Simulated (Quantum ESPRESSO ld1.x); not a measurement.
Cf94+, configuration [He] 2s2 (the NIST ground configuration). Method: scalar-relativistic Kohn-Sham, revPBE, spin-unpolarised, spherical densities, point nucleus; computed with ld1.x of Quantum ESPRESSO 7.5.

Unscreened Slater integrals over Kohn-Sham orbitals (cm^-1).

F0(2s,2s): 3965700
F0(2s,1s): 5703300
G0(2s,1s): 645790
F0(1s,1s): 1.7206e+07

Time and hardware: the calculation behind this took 0.61 s of wall time on one thread of Intel Xeon at 2.6 GHz. The host was shared with other jobs, which can slow a run.
